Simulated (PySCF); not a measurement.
The PySCF input:
```python
from pyscf import gto, scf, mp

mol = gto.M(
    atom='''
C     2.54950472    0.54334797   -0.24605806
O     1.38345909   -0.09997987    0.19559518
C     0.23988357    0.24045846   -0.55972664
C    -0.95499430   -0.50342354    0.04806535
C    -2.24478646   -0.19004403   -0.69843881
O    -1.11983341   -0.13106068    1.39642165
H     2.45241018    1.63403526   -0.17660422
H     3.35582024    0.20771282    0.40294336
H     2.78045923    0.27681584   -1.28466438
H     0.06530137    1.32623464   -0.51216537
H     0.37389487   -0.04723821   -1.61269568
H    -0.74305430   -1.58420892   -0.01046806
H    -2.44188471    0.87797047   -0.66031259
H    -2.17127461   -0.50778994   -1.73444189
H    -3.06987896   -0.70923108   -0.22025609
H    -0.24844409   -0.16800953    1.80947925
''',
    basis='6-31g*',
    verbose=4,
)

mf = scf.RHF(mol)
mf.kernel()

pt = mp.MP2(mf)
pt.kernel()
print('E(MP2) = %.10f' % pt.e_tot)
```

Predict the number of basis functions from MP2/6-31G* (PySCF).

104

Predict the SCF-reference HOMO-LUMO gap from MP2/6-31G*.

17.78 eV

Predict the SCF-reference Mulliken (on the basis functions themselves) charges in atom order from MP2/6-31G*.

C1 -0.15, O2 -0.67, C3 0.02, C4 0.18, C5 -0.51, O6 -0.80, H7 0.15, H8 0.18, H9 0.15, H10 0.15, H11 0.14, H12 0.15, H13 0.17, H14 0.16, H15 0.19, H16 0.47

Predict the MP2 correlation energy from MP2/6-31G*.

-0.8835 Eh

Estimate the SCF-reference HOMO energy that MP2/6-31G* returns for this input.

-11.54 eV

Give the SCF-reference dipole moment at the level MP2/6-31G*.

2.61 D
